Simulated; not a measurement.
CH₆BClOSi (`OB(Cl)C[SiH3]`). The species carries charge 0 and has multiplicity 1.

Z-matrix (Å, degrees):
```
C
Si 1 1.884
B 1 1.548 2 112.0
H 1 1.094 2 107.2 3 121.3
H 1 1.093 2 106.4 3 -122.0
H 2 1.487 1 110.3 3 -58.4
H 2 1.487 1 109.8 3 -178.2
H 2 1.486 1 110.4 3 61.8
Cl 3 1.784 1 120.4 2 -82.4
O 3 1.349 1 121.0 2 95.5
H 10 0.962 3 113.5 1 -177.6
```

Task: List the harmonic frequencies (cm⁻¹, unscaled) at PBE0-D4/def2-TZVP. (An estimate is asked.)

Result: The calculation gave: 44, 106, 124, 301, 366, 515, 521, 558, 611, 676, 742, 826, 917, 949, 950, 951, 1029, 1077, 1199, 1377, 1435, 2223, 2228, 2234, 3067, 3131, 3869.

Task: Is this a minimum?

Result: Yes, all 27 modes are real.

Task: Give the ideal-gas thermochemistry at 298.15 K and 1 bar (rigid rotor, harmonic oscillator; point group C1, symmetry number 1).

Result: Zero-point energy 191.6 kJ/mol; H(298) − E = 212.9 kJ/mol; entropy 357.3 J/(mol·K), of which translation 167.3, rotation 116.3, vibration 73.7; G(298) − E = 106.4 kJ/mol. Modes under 100 cm⁻¹ are hindered rotations or soft bends, so the harmonic entropy is rough.

Task: And at 400, 500, 600, 800 and 1000 K?

Result: 
```tsv
T (K)	H − E (kJ/mol)	S (J/mol/K)	G − E (kJ/mol)
400	225.5	393.6	68.1
500	240.1	426.1	27.1
600	256.3	455.6	-17.0
800	292.5	507.5	-113.5
1000	332.2	551.8	-219.5
```

Task: Rotational constants (cm⁻¹)?

Result: 0.1518, 0.0569, 0.04636.

Wall times of runs on this molecule (11 atoms): PBE0-D4/def2-TZVP relaxation, 27 s; PBE0-D4/def2-TZVP vibrational analysis, 2.5 min. They ran on 4 threads of Arm Neoverse V1 (where recorded). Some hosts were shared, and the program was a development build.
